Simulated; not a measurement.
Question: All-electron atom: Bh I in [Hg] 5f14 6p5.75 6d5.25 7s2 (fractional occupations, a model configuration). Method: Dirac Kohn-Sham, PBE, spin-unpolarised, spherical densities, point nucleus; open shells fill j = l - 1/2 first; computed with a radial shooting solver on a logarithmic mesh with Libxc functionals. Some entries of the table are withheld. Estimate them.

| orbital | occ. | eigenvalue (hartree) | r(max) (bohr) |
|---|---|---|---|
| 1s1/2 | 2 | -6253.490 | 0.005883 |
| 2s1/2 | 2 | -1242.798 | 0.03761 |
| 2p1/2 | 2 | -1202.326 | (1) |
| 2p3/2 | 4 | -892.8770 | (2) |
| 3s1/2 | 2 | -328.2260 | 0.1077 |
| 3p1/2 | 2 | -310.1961 | 0.09868 |
| 3p3/2 | 4 | -236.1237 | 0.1205 |
| 3d3/2 | 4 | -210.0722 | 0.09143 |
| 3d5/2 | 6 | -196.7638 | 0.09686 |
| 4s1/2 | 2 | -91.03833 | 0.2386 |
| 4p1/2 | 2 | -82.64634 | 0.2337 |
| 4p3/2 | 4 | -61.93850 | 0.2740 |
| 4d3/2 | 4 | -49.45040 | 0.2601 |
| 4d5/2 | 6 | -45.96577 | 0.2707 |
| 4f5/2 | 6 | -29.53188 | 0.2230 |
| 4f7/2 | 8 | -28.52749 | 0.2275 |
| 5s1/2 | 2 | -22.30513 | (3) |
| 5p1/2 | 2 | -18.72441 | 0.4865 |
| 5p3/2 | 4 | -13.03469 | 0.5642 |
| 5d3/2 | 4 | -7.98378 | 0.5884 |
| 5d5/2 | 6 | -7.16363 | 0.6113 |
| 6s1/2 | 2 | -3.57066 | 0.9752 |
| 6p1/2 | 2 | -2.40096 | 1.039 |
| 6p3/2 | 3.75 | -1.38113 | 1.247 |
| 5f5/2 | 6 | (4) | 0.6807 |
| 5f7/2 | 8 | (5) | 0.6948 |
| 7s1/2 | 2 | -0.26497 | 2.439 |
| 6d3/2 | 4 | -0.19155 | 1.606 |
| 6d5/2 | 1.25 | -0.13212 | 1.722 |

Answer: 
(1) 2p1/2 r(max) (bohr): 0.02535
(2) 2p3/2 r(max) (bohr): 0.03652
(3) 5s1/2 r(max) (bohr): 0.4792
(4) 5f5/2 eigenvalue (hartree): -1.37982
(5) 5f7/2 eigenvalue (hartree): -1.22985

The calculation behind this took 0.32 s of wall time on one thread (processor not recorded).
